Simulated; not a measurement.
Gd41+, configuration [Ar] 3d5. Calculated with a radial shooting solver on a logarithmic mesh with Libxc functionals: Dirac Kohn-Sham, exchange-only B88, spin-unpolarised, spherical densities, point nucleus; open shells are shared between the two j in proportion to 2j + 1.

Normalised radial functions P(r) = r R(r) (large component), r in bohr:

| r | 2p1/2 | 3d3/2 | 3d5/2 |
|---|---|---|---|
| 0.00169 | 0.0636 | 0.0002 | 0.0001 |
| 0.002097 | 0.0831 | 0.0003 | 0.0001 |
| 0.002603 | 0.1096 | 0.0004 | 0.0002 |
| 0.00323 | 0.1455 | 0.0007 | 0.0004 |
| 0.004042 | 0.1966 | 0.0013 | 0.0008 |
| 0.005016 | 0.2643 | 0.0022 | 0.0014 |
| 0.006225 | 0.3562 | 0.0038 | 0.0027 |
| 0.007788 | 0.4856 | 0.0068 | 0.0050 |
| 0.009666 | 0.6529 | 0.0118 | 0.0092 |
| 0.012 | 0.8721 | 0.0206 | 0.0166 |
| 0.01501 | 1.1640 | 0.0362 | 0.0302 |
| 0.01863 | 1.5126 | 0.0620 | 0.0533 |
| 0.02312 | 1.9226 | 0.1048 | 0.0923 |
| 0.02869 | 2.3736 | 0.1742 | 0.1565 |
| 0.0359 | 2.8384 | 0.2880 | 0.2636 |
| 0.04455 | 3.2126 | 0.4541 | 0.4222 |
| 0.05529 | 3.4245 | 0.6909 | 0.6512 |
| 0.06917 | 3.3811 | 1.0185 | 0.9721 |
| 0.08585 | 3.0387 | 1.4004 | 1.3513 |
| 0.1066 | 2.4354 | 1.8010 | 1.7556 |
| 0.1333 | 1.6678 | 2.1455 | 2.1125 |
| 0.1654 | 0.9702 | 2.2971 | 2.2833 |
| 0.2053 | 0.4557 | 2.1801 | 2.1880 |
| 0.2548 | 0.1646 | 1.7862 | 1.8106 |
| 0.3188 | 0.0406 | 1.2005 | 1.2305 |
| 0.3957 | 0.0070 | 0.6520 | 0.6761 |
| 0.4911 | 0.0007 | 0.2682 | 0.2818 |
| 0.6144 | 0.0000 | 0.0740 | 0.0790 |
| 0.7625 | 0.0000 | 0.0138 | 0.0150 |

2p1/2: eigenvalue -9997.4 eV, 0 radial nodes, <r> = 0.0770 bohr, 90 % of the charge inside 0.127 bohr. 3d3/2: eigenvalue -3142.8 eV, 0 radial nodes, <r> = 0.202 bohr, 90 % of the charge inside 0.311 bohr. 3d5/2: eigenvalue -3105.4 eV, 0 radial nodes, <r> = 0.206 bohr, 90 % of the charge inside 0.315 bohr.

Run time: the run behind this needed 0.07 s on one thread (processor not recorded).
